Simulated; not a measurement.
System: RbF, charge 1, doublet. RbF+ (parent SMILES [F][Rb], doublet).
B3LYP-D3(BJ)/def2-TZVP minimum from the program:
```xyz
2

Rb     0.0000     0.0000    -0.6764
F      0.0000     0.0000     2.7806
```
Charge +1, spin multiplicity 2.

Total energies in def2-QZVPP, 7 correlated electrons, 5 frozen orbitals. UHF or UKS for unpaired electrons; spin-orbit terms are left out. Cores are frozen in correlated methods (noble-gas shells, and filled d and f shells in the p block). Past Kr the def2 sets carry scalar-relativistic core potentials. The spin of FRb+ (parent SMILES [F][Rb], doublet) was assumed, and the state is the lowest solution found for it.

| method | program | energy (Eh) | minus CCSDT(Q) (mEh) |
|---|---|---|---|
| HF | unnamed code | -123.08046 | 235.39 |
| MP2 | unnamed code | -123.30047 | 15.37 |
| CCSD | unnamed code | -123.31089 | 4.96 |
| CCSD(T) | unnamed code | -123.31555 | 0.30 |
| CCSDT(Q) | unnamed code | -123.31584 | 0.00 |

Rough core times of the program's runs on a shared machine: CCSD(T) 2 min, CCSDT(Q) 20 min.
